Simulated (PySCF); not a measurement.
# A survey of 19F NMR shifts

All values are calculated (PySCF 2.14): structure optimised with GFN2-xTB, shieldings: GIAO PBE0/pcSseg-1. Single conformer, rapidly exchanging positions averaged, no solvent model, relativity neglected.

Shieldings were converted by a linear fit to measured shifts: 19F: δ = 146.13 − 0.903σ +14.6 on sp3 carbon (rms 6.0 ppm, 223 shifts, 7.0 ppm with the 5 outliers that the fit left out vs CFCl3, solution or neat liquid). A few per cent of atoms miss by over 2 rms, more outside the fitted compound classes.

(1) Give the 19F shifts of `FC(F)=C(F)[C@@H]1C[C@]12C[C@@]2(F)Cl`, `O=C1OC[C@@H]1C(F)F`.

(2) Match the shifts -70.1, -107.5, -117.8, -149.1, -176.3 ppm to `CC(=O)C1=C(O[SiH2]O)[C@H]1F`, `CS(=O)(=O)O/C=C(/F)C=O`, `Fc1cccc2[nH]ncc12`, `O=C[C@H]([SiH3])CC(F)(F)F`, `N#CC(C#N)=CC/C=C/F`.

Answers

(1) 
| compound | environment | δ (ppm) |
| --- | --- | --- |
| [F:1][C:2]([F:3])=[C:4]([F:5])[C@@H:6]1[CH2:7][C@:8]12[CH2:9][C@@:10]2([F:11])[Cl:12] | F1: vinylic fluorine | -100.7 |
| [F:1][C:2]([F:3])=[C:4]([F:5])[C@@H:6]1[CH2:7][C@:8]12[CH2:9][C@@:10]2([F:11])[Cl:12] | F3: vinylic fluorine | -126.4 |
| [F:1][C:2]([F:3])=[C:4]([F:5])[C@@H:6]1[CH2:7][C@:8]12[CH2:9][C@@:10]2([F:11])[Cl:12] | F11: fluorine on an sp3 carbon | -132.2 |
| [F:1][C:2]([F:3])=[C:4]([F:5])[C@@H:6]1[CH2:7][C@:8]12[CH2:9][C@@:10]2([F:11])[Cl:12] | F5: vinylic fluorine | -193.8 |
| [O:1]=[C:2]1[O:3][CH2:4][C@@H:5]1[CH:6]([F:7])[F:8] | F8: fluorine of a CF2 group | -120.2 |
| [O:1]=[C:2]1[O:3][CH2:4][C@@H:5]1[CH:6]([F:7])[F:8] | F7: fluorine of a CF2 group | -126.4 |

(2) -70.1: O=C[C@H]([SiH3])CC(F)(F)F (fluorine of a CF3 group); -107.5: N#CC(C#N)=CC/C=C/F (vinylic fluorine); -117.8: Fc1cccc2[nH]ncc12 (aryl fluorine); -149.1: CC(=O)C1=C(O[SiH2]O)[C@H]1F (fluorine on an sp3 carbon); -176.3: CS(=O)(=O)O/C=C(/F)C=O (vinylic fluorine).

Cost: 7 timed runs behind this (PBE0/pcSseg-1 NMR shielding; inputs of 12 to 17 atoms) took 18 to 61 s of wall time each (median 58 s), on one thread of various Arm Neoverse and Intel Xeon processors (where recorded). Some hosts were shared, so the times are rough.
